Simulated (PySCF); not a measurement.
## Input and output

AcSF (singlet). PySCF 2.14.0, RKS PBE, Ac Stuttgart RSC 1997 with ECP60, S def2-SVP, F def2-SVP; non-relativistic Hamiltonian with scalar-relativistic core potentials where named; density fitting; no spin-orbit coupling. Purpose: level PBE.

```python
mol = gto.M(atom='''
Ac    -0.15630     0.00000    -0.41485
S      1.94463     0.00000     0.95175
F     -1.91100     0.00000     0.85485''',
    basis={'Ac': 'Stuttgart RSC 1997', 'S': 'def2-SVP', 'F': 'def2-SVP'},
    ecp={'Ac': 'Stuttgart RSC 1997'},
    charge=0, spin=0)
mf = dft.RKS(mol, xc='PBE')
mf.grids.atom_grid = (75, 302)  # f atoms: unpruned, at least (60, 302)
mf = mf.density_fit()  # fitting sets: Ac AutoAux, S def2-universal-JKFIT, F def2-universal-JKFIT
mf.conv_tol = 1e-08; mf.max_cycle = 55
mf.kernel(dm0)  # dm0: converged density of the relaxed state
mf.nuc_grad_method().kernel()
```

Run from Python with OMP_NUM_THREADS=2; the lines above give its settings. Where DIIS fails, smearing, a level shift and second-order steps follow.
It took 8.4 s on 2 threads of Intel(R) Xeon(R) Platinum 8488C (Sapphire Rapids), on a shared host, from an already converged density.

Problem. Where do the frontier levels lie, over both spins?

Solution. HOMO -4.68 eV, LUMO -3.07 eV. 

Problem. What are the Mulliken charges and spins?

Solution. 
| atom | charge (e) | spin (e) |
| --- | --- | --- |
| Ac1 | 0.574 | 0.000 |
| S2 | -0.237 | 0.000 |
| F3 | -0.338 | 0.000 |

Problem. What forces act on the atoms (eV/Å)?

Solution. 
```
Ac  -0.18  0.00 -0.31
S    0.24  0.00  0.20
F   -0.05  0.00  0.10
```
Forces carry noise of the integration grid, about 0.01 to 0.03 eV/Å.

The geometry was relaxed with PBE0 (Ac Stuttgart RSC 1997 with ECP60, S def2-SVP, F def2-SVP).
